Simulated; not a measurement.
Reactions of `B[SiH]([SiH3])O[SiH3]`.

Gas-phase electronic energies from the program, PBE0-D4/def2-TZVP geometries. CBS: MP2 limit from def2 TZ/QZ plus the TZ coupled-cluster correction, frozen cores. This one scheme is used for every species. DFT in def2-TZVPP. One conformer a species, not always the lowest.

```json
{"reaction": "`B[SiH]([SiH3])O[SiH3]` + H₂ → `B[SiH2][SiH3]` + silanol", "CCSD(T)/CBS(def2) (kJ/mol)": "73"}
{"reaction": "`B[SiH]([SiH3])O[SiH3]` + `[NH2][Al]([NH2])[OH]` → `B[SiH](O)[SiH3]` + `[NH2][Al]([NH2])[O][SiH3]`", "CCSD(T)/CBS(def2) (kJ/mol)": "-8"}
{"reaction": "`B[SiH]([SiH3])O[SiH3]` + HCl → `B[SiH]([SiH3])Cl` + silanol", "CCSD(T)/CBS(def2) (kJ/mol)": "?"}
{"reaction": "`B[SiH]([SiH3])O[SiH3]` + H₂O → `O[SiH]([SiH3])O[SiH3]` + BH₃", "CCSD(T)/CBS(def2) (kJ/mol)": "-116"}
{"reaction": "`B[SiH]([SiH3])O[SiH3]` + H₂O → `B[SiH](O)[SiH3]` + silanol", "CCSD(T)/CBS(def2) (kJ/mol)": "?"}
{"reaction": "`B[SiH]([SiH3])O[SiH3]` + H–F → `F[SiH]([SiH3])O[SiH3]` + BH₃", "CCSD(T)/CBS(def2) (kJ/mol)": "-161"}
{"reaction": "`B[SiH]([SiH3])O[SiH3]` + `[CH3][AlH][CH]=N` → `N=[CH][AlH][CH2][SiH3]` + `B[SiH](O)[SiH3]`", "CCSD(T)/CBS(def2) (kJ/mol)": "?"}
{"reaction": "`B[SiH]([SiH3])O[SiH3]` + NH₃ → `N[SiH]([SiH3])O[SiH3]` + BH₃", "CCSD(T)/CBS(def2) (kJ/mol)": "-77"}
{"reaction": "`B[SiH]([SiH3])O[SiH3]` + `[AlH3]` → `[AlH2][SiH]([SiH3])O[SiH3]` + BH₃", "CCSD(T)/CBS(def2) (kJ/mol)": "-15"}
{"reaction": "`B[SiH]([SiH3])O[SiH3]` + `N=C(N)F` → `BNC(=N)F` + `[SiH3]O[SiH2][SiH3]`", "CCSD(T)/CBS(def2) (kJ/mol)": "-144"}
```

(1) Fill in the missing values. (Estimate.)

Largest T1 diagnostic: 0.014, for `B[SiH2][SiH3]`.

Results:

(1) The calculation gave: `B[SiH]([SiH3])O[SiH3]` + HCl → `B[SiH]([SiH3])Cl` + silanol: +3.0 kJ/mol; `B[SiH]([SiH3])O[SiH3]` + H₂O → `B[SiH](O)[SiH3]` + silanol: +23.0 kJ/mol; `B[SiH]([SiH3])O[SiH3]` + `[CH3][AlH][CH]=N` → `N=[CH][AlH][CH2][SiH3]` + `B[SiH](O)[SiH3]`: +94.2 kJ/mol.

Wall times of runs on species here (2 to 14 atoms): PBE0-D4/def2-TZVPP single point (23 runs), 0.05 to 10 s each on 2 to 4 threads, plus one NVIDIA H100 GPU for one of the runs; PBE0-D4/def2-TZVP vibrational analysis (20 runs), 0.15 s to 3.5 min each on 2 to 4 threads, plus one NVIDIA H100 GPU for one of the runs. They ran on various AMD EPYC, Arm Neoverse and Intel Xeon processors (where recorded). Some hosts and some GPUs were shared with other jobs. The program was a development build.
